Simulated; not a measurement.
Results of a calculation; reference values are marked as such.
Kinetic energies: the exact non-interacting value of the Kohn-Sham orbitals and orbital-free approximations, in hartree. Species: Pm54+ [He] 2s2 2p3; Ra [Rn] 7s2; He [He]; Ar [Ar]. Code: a radial shooting solver on a logarithmic mesh with Libxc functionals. Model: non-relativistic Kohn-Sham, LDA (Slater exchange, Perdew-Wang correlation), spin-polarised, spherical densities, point nucleus. Every spin shell is full or empty, so the densities are truly spherical. Functionals are evaluated on that one density, not self-consistently.

functional      Pm54+       Ra       He       Ar
exact         5779.04  23081.9  2.76739  524.967
Thomas-Fermi   5321.6    22052   2.4555   487.88
TF + vW        9202.4    29959   5.2229   793.96
TF + vW/9      5752.8    22931   2.7630   521.89
Thakkar        5766.3    22899   2.7631   524.33
Pearson        5633.0    22898   2.6311   517.44
LKT            7855.4    26624   4.3949   677.16
PG1            7516.8    25840   4.1822   647.57
Ernzerhof      5824.3    22976   2.8527   524.83

Cost: 4 timed runs behind this needed 0.11 to 0.42 s of wall time each, on one thread (processor not recorded).
